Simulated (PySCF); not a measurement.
**`CC(=O)c1cnnnc1[Si](C)(C)C`, C₈H₁₃N₃OSi**

Geometry:
| atom | x (Å) | y (Å) | z (Å) |
| --- | --- | --- | --- |
| C1 | 2.601 | -0.356 | -2.051 |
| C2 | 1.477 | 0.288 | -1.285 |
| O3 | 0.564 | 0.879 | -1.815 |
| C4 | 1.542 | 0.153 | 0.185 |
| C5 | 2.733 | 0.153 | 0.912 |
| N6 | 2.736 | -0.053 | 2.218 |
| N7 | 1.623 | -0.136 | 2.865 |
| N8 | 0.480 | -0.022 | 2.281 |
| C9 | 0.372 | 0.062 | 0.958 |
| Si10 | -1.431 | 0.050 | 0.298 |
| C11 | -2.440 | -0.671 | 1.742 |
| C12 | -1.947 | 1.848 | -0.053 |
| C13 | -1.606 | -1.108 | -1.207 |
| H14 | 2.771 | -1.369 | -1.693 |
| H15 | 2.363 | -0.368 | -3.111 |
| H16 | 3.516 | 0.216 | -1.903 |
| H17 | 3.701 | 0.321 | 0.459 |
| H18 | -2.153 | -1.695 | 1.957 |
| H19 | -2.289 | -0.097 | 2.650 |
| H20 | -3.501 | -0.667 | 1.514 |
| H21 | -1.796 | 2.476 | 0.821 |
| H22 | -1.381 | 2.270 | -0.876 |
| H23 | -3.000 | 1.893 | -0.313 |
| H24 | -1.020 | -2.016 | -1.088 |
| H25 | -1.291 | -0.625 | -2.125 |
| H26 | -2.644 | -1.403 | -1.329 |

Method used: PySCF 2.14.0, GIAO LC-wPBE/6-31G* magnetisability, rotational g tensor and spin-rotation constants, non-relativistic, gas phase. Geometry: GFN2-xTB.

Question: What are the magnetisability and the molar susceptibility?

Answer: Isotropic -1847 × 10⁻³⁰ J/T², or -111.2 × 10⁻⁶ cm³/mol; principal values -2695, -1514, -1332 × 10⁻³⁰ J/T², anisotropy 1282 × 10⁻³⁰ J/T² (root of half the summed squared differences of the principal values). The susceptibility is in cgs units.

Question: Split it along the inertial axes a, b, c into diamagnetic and paramagnetic parts about the centre of mass, with the quadrupole moment.

Answer: 
| axis | χ (10⁻⁶ cm³/mol) | diamagnetic (10⁻⁶ cm³/mol) | paramagnetic (10⁻⁶ cm³/mol) | summed x² of all electrons (Å²) | quadrupole Θ (D Å) |
| --- | --- | --- | --- | --- | --- |
| a | -82.0 | -1530.5 | 1448.5 | 384.5 | +10.10 |
| b | -90.0 | -1975.4 | 1885.4 | 279.6 | -15.01 |
| c | -161.7 | -2817.4 | 2655.7 | 81.1 | +4.90 |

Anisotropies 2χaa − χbb − χcc = +87.7 and 2χbb − χaa − χcc = +63.7 × 10⁻⁶ cm³/mol. Θ is traceless in Buckingham's convention.

Question: And the rotational g tensor?

Answer: 
```
axis  rotational constant (GHz)        g  nuclear part  electronic part
   a                     0.8804  -0.0309        0.5683          -0.5991
   b                     0.6737  -0.0164        0.5803          -0.5967
   c                     0.4501  +0.0017        0.5632          -0.5615
```
Asymmetric top; isotopes 12C, 1H, 14N, 16O, 28Si; no vibrational averaging.

Run time: the PySCF run behind this (26 atoms in its input) took 8.6 min of wall time on one thread of Intel Xeon at 2.5 GHz, with a peak memory of 1.2 GiB. The host was shared with other jobs.
